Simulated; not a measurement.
Input:

```yaml
crystal:
  periodic: [false, false, false]
  atoms:
    - { symbol: Ga, position_ang: [-0.762881, -0.688857, -0.80196] }
    - { symbol: Si, position_ang: [0.572832, -0.485522, 1.190557] }
    - { symbol: H, position_ang: [-0.055205, -1.063509, -2.15311] }
    - { symbol: H, position_ang: [-2.329433, -0.699206, -0.741637] }
    - { symbol: H, position_ang: [0.564011, 2.195151, -1.119625] }
    - { symbol: Cl, position_ang: [-0.70916, 2.018592, -1.292883] }
    - { symbol: H, position_ang: [1.732534, 0.426412, 0.938782] }
    - { symbol: H, position_ang: [-0.163829, 0.085041, 2.352772] }
    - { symbol: H, position_ang: [1.151231, -1.788201, 1.627104] }
basis:
  gaussian: { orbitals: def2-mTZVP }
hamiltonian:
  xc: r2scanh
neb:
  order_check: false
  images: 5
  f_tol: 0.05
  max_iterations: 60
  final_atoms:
    - { symbol: Ga, position_ang: [-1.03399044, -0.05390469, -1.555492] }
    - { symbol: Si, position_ang: [0.88219834, -0.12089793, 1.35403595] }
    - { symbol: H, position_ang: [0.08754595, -0.8489444, -2.28138057] }
    - { symbol: H, position_ang: [-2.2361895, -0.59872335, -0.73381061] }
    - { symbol: H, position_ang: [0.12535394, 0.32610772, 0.13693647] }
    - { symbol: Cl, position_ang: [-1.13817592, 2.05355705, -2.0528042] }
    - { symbol: H, position_ang: [2.23761685, 0.46234222, 1.26181338] }
    - { symbol: H, position_ang: [0.14749265, 0.379557, 2.53535651] }
    - { symbol: H, position_ang: [0.92824812, -1.59919262, 1.33534508] }
  initial_path:
    images:
      - { positions_ang: [[-0.762881, -0.688857, -0.80196], [0.572832, -0.485522, 1.190557], [-0.055205, -1.063509, -2.15311], [-2.329433, -0.699206, -0.741637], [0.564011, 2.195151, -1.119625], [-0.70916, 2.018592, -1.292883], [1.732534, 0.426412, 0.938782], [-0.163829, 0.085041, 2.352772], [1.151231, -1.788201, 1.627104]] }
      - { positions_ang: [[-0.77544889, -0.59944919, -0.90719057], [0.6212327, -0.33031654, 1.16342403], [-0.03074593, -1.1269813, -2.15240309], [-2.31427065, -0.7254766, -0.7620924], [0.37465244, 1.82565721, -0.81887608], [-0.67259731, 2.06494688, -1.35664566], [1.86375647, 0.4119102, 1.01677493], [-0.08208135, 0.17423623, 2.36147296], [1.01560253, -1.6946259, 1.45553589]] }
      - { positions_ang: [[-0.78801679, -0.51004138, -1.01242114], [0.6696334, -0.17511108, 1.13629107], [-0.00628686, -1.1904536, -2.15169618], [-2.29910831, -0.75174719, -0.7825478], [0.18529388, 1.45616342, -0.51812717], [-0.63603462, 2.11130177, -1.42040832], [1.99497894, 0.39740841, 1.09476786], [-0.0003337, 0.26343146, 2.37017391], [0.87997406, -1.6010508, 1.28396777]] }
      - { positions_ang: [[-0.80058468, -0.42063356, -1.11765171], [0.71803409, -0.01990562, 1.1091581], [0.01817221, -1.2539259, -2.15098928], [-2.28394596, -0.77801779, -0.8030032], [-0.00406467, 1.08666963, -0.21737825], [-0.59947194, 2.15765665, -1.48417098], [2.12620141, 0.38290661, 1.17276079], [0.08141395, 0.35262668, 2.37887487], [0.74434559, -1.5074757, 1.11239966]] }
      - { positions_ang: [[-0.8783866, -0.29839061, -1.26359848], [0.77275551, -0.05356972, 1.19078405], [0.04129679, -1.11893207, -2.19445304], [-2.26802714, -0.71825298, -0.779939], [0.03907486, 0.83314899, -0.09927335], [-0.77903993, 2.12295678, -1.67371539], [2.16333989, 0.40938515, 1.20244499], [0.10344018, 0.36160346, 2.43103541], [0.80564643, -1.53804801, 1.1867148]] }
      - { positions_ang: [[-0.95618852, -0.17614765, -1.40954524], [0.82747692, -0.08723382, 1.27241], [0.06442137, -0.98393824, -2.23791681], [-2.25210832, -0.65848817, -0.75687481], [0.0822144, 0.57962836, 0.01883156], [-0.95860793, 2.08825692, -1.86325979], [2.20047837, 0.43586368, 1.23212919], [0.12546642, 0.37058023, 2.48319596], [0.86694728, -1.56862031, 1.26102994]] }
      - { positions_ang: [[-1.03399044, -0.05390469, -1.555492], [0.88219834, -0.12089793, 1.35403595], [0.08754595, -0.8489444, -2.28138057], [-2.2361895, -0.59872335, -0.73381061], [0.12535394, 0.32610772, 0.13693647], [-1.13817592, 2.05355705, -2.0528042], [2.23761685, 0.46234222, 1.26181338], [0.14749265, 0.379557, 2.53535651], [0.92824812, -1.59919262, 1.33534508]] }
```

Command:

```bash
$ dft run input.yaml --threads 4 --pin off --max-ram 5120MiB --backend cpu --events-out ev --progress --plain --runs-dir out
```

Hardware: 4 threads of Arm Neoverse N1 (shared host).

Task: Roughly how long does this run take, and how much memory?

Result: 2.7 min, with a peak of 0.25 GiB, for 8 band iterations.
